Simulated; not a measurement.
All-electron atom: Th66+ in [Ar] 3d6.

Method: Dirac Kohn-Sham, LB94 model potential, spin-unpolarised, spherical densities, finite nucleus; open shells fill j = l - 1/2 first; Fermi nuclear charge, rms radius 5.7848 fm; computed with a radial shooting solver on a logarithmic mesh with Libxc functionals.

Energy parts (eV):
kinetic: 749297.84
electron-nucleus: -1421181.31
Hartree: 77826.68
(The LB94 potential has no energy functional, so no total or exchange-correlation energy is given.)

Orbitals (lengths in bohr, moments of r in powers of bohr; <r^-3> diverges for s and p1/2; r(max) is where P^2 peaks; r(90%) holds 90 % of the orbital's charge):
[
 {"orbital": "1s1/2", "occ.": "2", "eigenvalue (eV)": "-114794.5", "r(max)": "0.008446", "r(90%)": "0.0260", "<r^4>": "2.190e-07", "<r^-3>": "-", "small-component weight": "1.21e-01"},
 {"orbital": "2s1/2", "occ.": "2", "eigenvalue (eV)": "-25080.48", "r(max)": "0.05006", "r(90%)": "0.0917", "<r^4>": "0.00002937", "<r^-3>": "-", "small-component weight": "2.87e-02"},
 {"orbital": "2p1/2", "occ.": "2", "eigenvalue (eV)": "-24404.17", "r(max)": "0.03585", "r(90%)": "0.0795", "<r^4>": "0.00001680", "<r^-3>": "-", "small-component weight": "2.88e-02"},
 {"orbital": "2p3/2", "occ.": "4", "eigenvalue (eV)": "-20915.91", "r(max)": "0.04451", "r(90%)": "0.0924", "<r^4>": "0.00003042", "<r^-3>": "33150", "small-component weight": "2.46e-02"},
 {"orbital": "3s1/2", "occ.": "2", "eigenvalue (eV)": "-9391.713", "r(max)": "0.1386", "r(90%)": "0.216", "<r^4>": "0.0009183", "<r^-3>": "-", "small-component weight": "1.05e-02"},
 {"orbital": "3p1/2", "occ.": "2", "eigenvalue (eV)": "-9103.872", "r(max)": "0.1280", "r(90%)": "0.207", "<r^4>": "0.0007636", "<r^-3>": "-", "small-component weight": "1.04e-02"},
 {"orbital": "3p3/2", "occ.": "4", "eigenvalue (eV)": "-8236.316", "r(max)": "0.1442", "r(90%)": "0.228", "<r^4>": "0.001138", "<r^-3>": "8923", "small-component weight": "9.29e-03"},
 {"orbital": "3d3/2", "occ.": "4", "eigenvalue (eV)": "-7806.760", "r(max)": "0.1098", "r(90%)": "0.202", "<r^4>": "0.0006813", "<r^-3>": "1612", "small-component weight": "9.13e-03"},
 {"orbital": "3d5/2", "occ.": "2", "eigenvalue (eV)": "-7621.068", "r(max)": "0.1142", "r(90%)": "0.208", "<r^4>": "0.0007644", "<r^-3>": "1257", "small-component weight": "8.84e-03"},
 {"orbital": "4s1/2", "occ.": "0", "eigenvalue (eV)": "-4845.466", "r(max)": "0.2843", "r(90%)": "0.400", "<r^4>": "0.01129", "<r^-3>": "-", "small-component weight": "5.17e-03"},
 {"orbital": "4p1/2", "occ.": "0", "eigenvalue (eV)": "-4721.662", "r(max)": "0.2769", "r(90%)": "0.395", "<r^4>": "0.01058", "<r^-3>": "-", "small-component weight": "5.12e-03"},
 {"orbital": "4p3/2", "occ.": "0", "eigenvalue (eV)": "-4394.857", "r(max)": "0.3006", "r(90%)": "0.424", "<r^4>": "0.01411", "<r^-3>": "3494", "small-component weight": "4.73e-03"}
]

The highest occupied level is 3d5/2 at -7621.1 eV. The density falls to 0.001 e/bohr^3 at r = 0.50 bohr. Summed over all electrons, <r^2> = 0.3559 bohr^2, which gives a Langevin (diamagnetic) susceptibility term of -0.282 x 10^-6 cm^3/mol. For comparison, the ionisation energy in NIST's Atomic Spectra Database is 7650 eV (theoretical). In exact Kohn-Sham theory the highest level is minus the ionisation energy, but local and semilocal functionals leave it too shallow, through self-interaction and a potential that decays too fast; potentials with the right tail come closer. The electron density at the nucleus is 5.179e+06 e/bohr^3.

Beside tabulated values, note that spin-unpolarised runs miss the spin-polarisation part of the exchange energy of open shells.

Timing: the calculation behind this took 0.08 s of wall time on one thread (processor not recorded).
